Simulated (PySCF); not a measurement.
# Nuclear repulsion and electron count by hand

System: Cl4Ti (SMILES [Cl][Ti]([Cl])([Cl])[Cl]), singlet, at a GFN2-xTB geometry (such geometries of metal compounds can be far from the true shape). Level: PBE/STO-3G (PySCF). Sums are taken with unrounded values, so a last digit can differ.

Coordinates (Å):

```
atom         x         y         z
----  --------  --------  --------
Ti1    0.00000   0.00000   0.00000
Cl2    1.68599  -0.53255  -1.15363
Cl3    0.61270   0.47649   1.96331
Cl4   -0.94593   1.67582  -0.86823
Cl5   -1.35275  -1.61977   0.05856
```

Task: Work out the nuclear repulsion energy and the numbers of alpha and beta electrons.

Result: In atomic units each pair adds Z_i Z_j / r_ij, with r in bohr (1 bohr = 0.529177 Å).
| pair | r (Å) | r (bohr) | Z_i Z_j | term (Eh) |
|---|---|---|---|---|
| Ti1-Cl2 | 2.1112 | 3.9895 | 374 | 93.7456 |
| Ti1-Cl3 | 2.1112 | 3.9895 | 374 | 93.7456 |
| Ti1-Cl4 | 2.1112 | 3.9895 | 374 | 93.7456 |
| Ti1-Cl5 | 2.1112 | 3.9895 | 374 | 93.7456 |
| Cl2-Cl3 | 3.4475 | 6.5149 | 289 | 44.3601 |
| Cl2-Cl4 | 3.4475 | 6.5149 | 289 | 44.3601 |
| Cl2-Cl5 | 3.4475 | 6.5149 | 289 | 44.3601 |
| Cl3-Cl4 | 3.4475 | 6.5149 | 289 | 44.3601 |
| Cl3-Cl5 | 3.4475 | 6.5149 | 289 | 44.3601 |
| Cl4-Cl5 | 3.4475 | 6.5149 | 289 | 44.3601 |
The sum is 641.1431 Eh; PySCF gives 641.1431 Eh. The atomic numbers add up to 90, so at charge +0 there are 90 electrons; multiplicity 1 means 0 unpaired, so 45 alpha and 45 beta.
